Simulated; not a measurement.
Reactions of BrH$_{4}$InOSSi, SMILES `[SiH3][O][In]([SH])[Br]`.

Gas-phase electronic energies from the program, PBE0-D4/def2-TZVP geometries. CCSD(T)/CBS is the MP2 limit (def2-TZVPP, def2-QZVPP) plus CCSD(T) − MP2 in def2-TZVPP, frozen cores. This one scheme is used for every species. DFT in def2-TZVPP. def2 core potentials past Kr. For Br, Ga, Ge, In, Sn outer-core shells are correlated without core-valence functions, which leaves a few kJ/mol of doubt a bond. Scalar relativity is left out up to krypton. One conformer a species, not always the lowest.

```tsv
reaction	CCSD(T)/CBS(def2) (eV)
`[SiH3][O][In]([SH])[Br]` + `[Br][Ga]([Br])[Br]` → `[SH][In]([Br])[Br]` + `[SiH3][O][Ga]([Br])[Br]`	?
`[SiH3][O][In]([SH])[Br]` + HBr → `[SH][In]([Br])[Br]` + `O[SiH3]`	-0.89
`[SiH3][O][In]([SH])[Br]` + `C[O][GeH]([SH])[Cl]` → `[SH][In]([SH])[Br]` + `C[O][GeH]([Cl])[O][SiH3]`	-0.53
`[SiH3][O][In]([SH])[Br]` + `[OH][Al]([OH])[Cl]` → `[OH][Al]([Cl])[O][SiH3]` + `[OH][In]([SH])[Br]`	-0.05
`[SiH3][O][In]([SH])[Br]` + `[NH2][SnH]([OH])[F]` → `[NH2][SnH]([F])[O][SiH3]` + `[OH][In]([SH])[Br]`	-0.01
`[SiH3][O][In]([SH])[Br]` + CH₄ → `[CH3][In]([SH])[Br]` + `O[SiH3]`	?
`[SiH3][O][In]([SH])[Br]` + NH₃ → `[NH2][In]([SH])[Br]` + `O[SiH3]`	0.36
`[SiH3][O][In]([SH])[Br]` + H₂ → `[SiH3][O][InH][Br]` + H₂S	?
`[SiH3][O][In]([SH])[Br]` + H₂O → `[OH][In]([SH])[O][SiH3]` + HBr	1.12
```

Q: Fill in the missing values. (An estimate is asked.)

A: Computed: `[SiH3][O][In]([SH])[Br]` + `[Br][Ga]([Br])[Br]` → `[SH][In]([Br])[Br]` + `[SiH3][O][Ga]([Br])[Br]`: -0.36 eV; `[SiH3][O][In]([SH])[Br]` + CH₄ → `[CH3][In]([SH])[Br]` + `O[SiH3]`: +0.59 eV; `[SiH3][O][In]([SH])[Br]` + H₂ → `[SiH3][O][InH][Br]` + H₂S: +0.68 eV.

Largest T1 diagnostic: 0.016, for `[OH][In]([SH])[O][SiH3]`.

Wall times of runs on species here (2 to 13 atoms): PBE0-D4/def2-TZVPP single point (23 runs), 0.05 to 12 s each on 2 to 4 threads, plus one NVIDIA H100 GPU for one of the runs; PBE0-D4/def2-TZVP vibrational analysis (18 runs), 0.15 s to 5 min each on 2 to 4 threads, plus one NVIDIA H100 GPU for one of the runs. They ran on various AMD EPYC, Arm Neoverse and Intel Xeon processors (where recorded). Some hosts and some GPUs were shared, so the times are rough. The program was a development build.
